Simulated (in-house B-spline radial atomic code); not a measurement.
The numbers below are computed, except where a source is named.
# Extrapolating the RPA correlation energy in partial waves: neutral americium

All-electron RPA on r2SCAN orbitals from an all-electron radial atomic-structure program (B-spline basis), scalar-relativistic (spin-free one-electron X2C), finite nucleus, configuration [Rn] 5f7 7s2, highest spin. Without the two-electron picture change, the correlation of inner shells comes somewhat too large for so heavy an element. With empty states up to angular momentum L the sums are:

```
L  E_c(L) (hartree)
5         -7.450283
6         -7.965205
7         -8.242524
8         -8.401532
9         -8.495484
```

For large l each further wave adds A/(l + 1/2)⁴, because the basis must build the cusp where two electrons meet.

Question: Estimate the limit from L = 8 and L = 9.

Answer: Wave 9 adds -0.093952, against a sum of (l + 1/2)⁻⁴ of 1.22774e-04, so A = -765.24. The sum over l > 9 is ζ(4, 10.5) = 3.3168e-04, close to 1/(3 × 10³) = 3.3333e-04. The tail is -0.253817 and the limit -8.74930 hartree.

Question: How good is the estimate?

Answer: A run to L = 11 sums to -8.59083 and extrapolates to -8.71598 hartree, 13.83 millihartree from the run before, so it has not settled and is itself too deep. The estimate differs from that by -33.32 millihartree, while the bare sum at L = 9 misses 220.5 millihartree (2.5 %).

Time and hardware: 7 timed runs behind this took 12 to 23 s of wall time each (median 17 s), on one thread (processor not recorded).
